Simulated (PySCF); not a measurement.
CH5BO, SMILES CBO. Heavy atoms are numbered as in [BH:1]([CH3:3])[OH:7]. Hydrogens are named by the atom that carries them.

The structure is a stationary point at B3LYP-D3(BJ)/def2-TZVP. The values are those of a single conformer.

These are HF/def2-TZVPD (PySCF) values and carry that method's errors.

Mulliken values depend strongly on the basis, most of all with diffuse functions as here. ESP charges are fitted to the potential on shells at 1.4 to 2.0 van der Waals radii. Atomic charges (e), one atom of each kind:

| atom | Mulliken | ESP fit | meta-Löwdin | IAO |
|---|---|---|---|---|
| B1 (BH) | 0.31 | 0.76 | ? | 0.43 |
| H on B1 | -0.01 | -0.18 | ? | -0.04 |
| C3 (CH3) | -0.45 | -0.82 | -0.44 | -0.57 |
| H on C3 | 0.14 | 0.19 | 0.12 | 0.15 |
| O7 (OH) | -0.60 | -0.74 | -0.55 | -0.59 |
| H on O7 | 0.32 | 0.43 | ? | 0.37 |

Fill in the missing entries. (An estimate is asked for; the answer gives what the named calculation found.)


- B1 (BH), meta-Löwdin: 0.37
- H on B1, meta-Löwdin: -0.04
- H on O7, meta-Löwdin: 0.35
